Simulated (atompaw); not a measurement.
Ni (Z = 28) PAW (atompaw): all-electron and pseudo phase curves

| Quantity | Value |
| --- | --- |
| Element | nickel |
| Generator | atompaw 4.2.0.5 |
| Type | PAW |
| Functional | PBE |
| Relativity | scalar-relativistic |
| Frozen core | [Ne] 3s2 |
| Valence charge | 16 |
| Reference configuration | 3p6 3d8 4s2 4p0 |
| Partial waves | 4s (bound): rc 2.10 bohr; 4s channel at 0.55 Ry: rc 2.10 bohr; 3p (bound): rc 1.35 bohr; 4p (bound, empty): rc 1.45 bohr; 3d (bound): rc 1.05 bohr; 3d channel at 0.2 Ry: rc 1.05 bohr |
| Local potential | troulliermartins scheme with l = 3 at 1 Ry, radius 1.38 bohr |
| Core correction | smooth core density matched at 2.05 bohr |
| Augmentation charge | sinc compensation charge, radius 1.60 bohr; PAW radius 2.10 bohr; waves and projectors: custom polynom2 7 10 vanderbiltortho |

The phase is arctan(r·u′/u) with u = r·R(r), unwrapped; energies in Ry, scanned from -7 to 5 Ry. A pole is an energy at which the radial function vanishes at the test radius. The pseudo phase is shifted by a multiple of π to meet the all-electron one at the reference energy, and phase errors are pseudo minus all-electron; the curves can meet again beyond the range given. Levels narrower than the energy grid can be missing from the lists of poles.

For each channel, where are the poles, and over which energies does the pseudopotential scatter like the atom?

| channel | radius (bohr) | reference energy (Ry) | poles, all-electron | poles, pseudo | unbroken range about the reference energy with phases within 0.05 rad | phase error 1 Ry above the reference energy (rad) |
| --- | --- | --- | --- | --- | --- | --- |
| s | 2.11 | -0.41 | 3.17 | 3.16 | the whole range | +0.000 |
| p | 2.11 | -0.09 | -5.20, 4.49 | -5.20, 4.42 | the whole range | -0.002 |
| d | 2.11 | -0.65 | -0.41 | -0.41 | the whole range | +0.000 |

A Bessel basis up to 400 Ry misses an occupied level by 0.16 Ry, so cutoffs were not judged. Note: ghost state, extra bound levels that the all-electron valence spectrum of the same l lacks: s at -1019.4 eV (other channels not judged).

Phases in the d channel:

```json
{"E (Ry)": "-7.00", "all-electron": "1.395", "pseudo": "1.395"}
{"E (Ry)": "-6.52", "all-electron": "1.389", "pseudo": "1.389"}
{"E (Ry)": "-6.04", "all-electron": "1.382", "pseudo": "1.382"}
{"E (Ry)": "-5.56", "all-electron": "1.375", "pseudo": "1.375"}
{"E (Ry)": "-5.08", "all-electron": "1.366", "pseudo": "1.366"}
{"E (Ry)": "-4.60", "all-electron": "1.356", "pseudo": "1.356"}
{"E (Ry)": "-4.12", "all-electron": "1.344", "pseudo": "1.344"}
{"E (Ry)": "-3.64", "all-electron": "1.329", "pseudo": "1.329"}
{"E (Ry)": "-3.16", "all-electron": "1.312", "pseudo": "1.312"}
{"E (Ry)": "-2.68", "all-electron": "1.288", "pseudo": "1.288"}
{"E (Ry)": "-2.20", "all-electron": "1.255", "pseudo": "1.255"}
{"E (Ry)": "-1.72", "all-electron": "1.199", "pseudo": "1.199"}
{"E (Ry)": "-1.24", "all-electron": "1.062", "pseudo": "1.062"}
{"E (Ry)": "-0.76", "all-electron": "-0.335", "pseudo": "-0.335"}
{"E (Ry)": "-0.28", "all-electron": "-1.666", "pseudo": "-1.666"}
{"E (Ry)": "0.20", "all-electron": "-1.822", "pseudo": "-1.822"}
{"E (Ry)": "0.68", "all-electron": "-1.921", "pseudo": "-1.921"}
{"E (Ry)": "1.16", "all-electron": "-2.033", "pseudo": "-2.033"}
{"E (Ry)": "1.64", "all-electron": "-2.202", "pseudo": "-2.202"}
{"E (Ry)": "2.12", "all-electron": "-2.513", "pseudo": "-2.512"}
{"E (Ry)": "2.60", "all-electron": "-3.111", "pseudo": "-3.108"}
{"E (Ry)": "3.08", "all-electron": "-3.796", "pseudo": "-3.792"}
{"E (Ry)": "3.56", "all-electron": "-4.188", "pseudo": "-4.184"}
{"E (Ry)": "4.04", "all-electron": "-4.385", "pseudo": "-4.382"}
{"E (Ry)": "4.52", "all-electron": "-4.499", "pseudo": "-4.496"}
{"E (Ry)": "5.00", "all-electron": "-4.572", "pseudo": "-4.570"}
```

The atompaw run behind this took 12 s (wall time) on one thread (processor not recorded).
